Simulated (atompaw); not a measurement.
**Pseudopotential generation for oxygen: PAW (atompaw), PBE, non-relativistic.**

O (Z = 8), PAW, made with atompaw 4.2.0.5 (PBE, non-relativistic). Core [He], reference 2s1 2p5. Waves: 2s (bound): rc 1.00 bohr; 2s channel at -0.75 Ry: rc 1.10 bohr; 2p (bound): rc 1.10 bohr; 2p channel at 0.35 Ry: rc 1.10 bohr; 3d channel at -0.15 Ry: rc 1.10 bohr. Local part: troulliermartins scheme with l = 3 at 0 Ry, radius 1.00 bohr. Core correction: smooth core density matched at 0.75 bohr. Augmentation charge: besselshape compensation charge, radius 1.05 bohr; PAW radius 1.10 bohr; waves and projectors: custom rrkj vanderbiltortho.

Question: Does the generator finish with these settings?

Answer: No. atompaw 4.2.0.5 stopped with "atompaw: The overlap operator has at least one negative eigenvalue!": the overlap operator built from these waves and projectors is not positive definite.

Timing: the atompaw run behind this lasted 0.18 s of wall time on one thread (processor not recorded).
